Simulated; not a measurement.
Born–Oppenheimer molecular dynamics of CH₅AlCl₂ (9 atoms, charge 0, multiplicity 1). It starts at the highest image of a converged band. Of that band: Neighbouring images differ by up to 2.2 eV, so the band resolves the path poorly. A vibrational analysis at the climbing image gives one clearly imaginary mode, 1841i cm⁻¹: a first-order saddle point.

Theory: RHF/def2-SVP.

```yaml
ensemble: NVE (velocity Verlet)
time_step: 0.5 fs
steps_asked: 200
starting_velocities_drawn_for: 300 K
seed: 10021
```

First frame:

```xyz
9
Properties=species:S:1:pos:R:3
Al -0.061 -0.384 0.102
C -0.051 -0.071 2.186
H -1.049 0.028 2.616
H 0.613 -0.547 2.912
H 0.362 0.932 2.025
Cl 1.772 0.114 -0.795
Cl -1.890 0.172 -0.765
H -0.076 -2.031 0.613
H -0.047 -1.357 1.422
```

(1) How far do the bonds stretch over the last three quarters of this one trajectory? (Pairs bonded in most of those frames.)

## Answers

(1) 
| bond | mean (Å) | spread (Å) | shortest | longest |
| --- | --- | --- | --- | --- |
| Al1–C2 | 1.950 | 0.063 | 1.86 | 2.05 |
| Al1–Cl6 | 2.115 | 0.050 | 2.02 | 2.19 |
| Al1–Cl7 | 2.114 | 0.043 | 2.03 | 2.18 |
| C2–H3 | 1.095 | 0.026 | 1.05 | 1.14 |
| C2–H4 | 1.103 | 0.027 | 1.05 | 1.16 |
| C2–H5 | 1.099 | 0.028 | 1.05 | 1.14 |
| H8–H9 | 0.752 | 0.028 | 0.71 | 0.79 |

Mean temperature of the second half: 1755 K. The conserved energy stayed within 0.21 meV per atom of its start (net change -0.052 meV per atom), so the integration is sound. The kinetic energy rose, since the run started high on the potential surface and went downhill. It ends in pieces (CH3AlCl2 + H2), so much of that is their flight and rotation, not heat. A run of 0.1 ps of so small a system gives no equilibrium averages. The orbitals stay closed-shell, which can raise the energy where a bond breaks towards radicals; this wasn't checked here.

Run time: 4.2 min on 1 thread of Arm Neoverse V2 (shared host), peak memory 0.17 GiB.
